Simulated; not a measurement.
Species: the silicon ion Si4+. Configuration: 1s1 2s2 2p6 3p1 (not the ground configuration).

Method: scalar-relativistic Kohn-Sham, BLYP, spin-polarised, spherical densities, finite nucleus; open shells are filled with parallel spins first; Fermi nuclear charge, rms radius 3.1224 fm; computed with a radial shooting solver on a logarithmic mesh with Libxc functionals.

Energy parts (eV):
total: -5934.335
kinetic: 5946.777
electron-nucleus: -13904.093
Hartree: 2468.749
exchange-correlation: -445.767

Orbitals (lengths in bohr, moments of r in powers of bohr; <r^-3> diverges for s and p1/2):
| orbital | occ. | eigenvalue (eV) | <r^-3> |
|---|---|---|---|
| 1s up | 1 | -2010.058 | - |
| 2s up | 1 | -223.5802 | - |
| 2s down | 1 | -220.0298 | - |
| 2p up | 3 | -183.1876 | 63.38 |
| 2p down | 3 | -180.6566 | 60.18 |
| 3p up | 1 | -49.2666 | 7.702 |

The highest occupied level is 3p up at -49.267 eV. The electron density at the nucleus is 1077 e/bohr^3 (large components only).

Run on one thread of a shared host, so times are rough (Arm Neoverse N1): 0.79 s of CPU time, 0.8 s wall, 127 iterations on 2189 mesh points.

Empty levels of this run are not shown, since the potential may be unsettled where no density lies.
